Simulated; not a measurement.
Values are calculated unless marked as measured or tabulated.
Task: Species: Sg VII. Configuration: [Rn] 5f14 (the NIST ground configuration). Level of theory: scalar-relativistic Kohn-Sham, LDA (Slater exchange, Perdew-Wang correlation), spin-polarised, spherical densities, finite nucleus; Fermi nuclear charge, rms radius 5.97 fm (estimated from 0.836 A^(1/3) + 0.57 fm) (a radial shooting solver on a logarithmic mesh with Libxc functionals). Some entries of the table are withheld. Estimate them.

orbital,occ.,eigenvalue (eV),<1/r> (bohr^-1)
1s,2,(1),163.0
2s,2,(2),38.53
2p,6,-25667.94,29.09
3s,2,-8722.149,13.92
3p,6,-6776.854,11.34
3d,10,-5450.203,10.31
4s,2,-2455.790,6.106
4p,6,-1824.478,5.112
4d,10,-1319.264,4.595
4f,14,-828.3022,(3)
5s,2,-648.8620,2.870
5p,6,-441.7071,(4)
5d,10,-262.9790,(5)
6s,2,-159.9935,1.256
6p,6,-107.9887,0.9872
5f,14,(6),1.535

Result: 
(1) 1s eigenvalue (eV): -165652.7
(2) 2s eigenvalue (eV): -32892.51
(3) 4f <1/r> (bohr^-1): 4.249
(4) 5p <1/r> (bohr^-1): 2.393
(5) 5d <1/r> (bohr^-1): 2.025
(6) 5f eigenvalue (eV): -99.2684

The run behind this took 0.43 s (wall time) on one thread (processor not recorded).
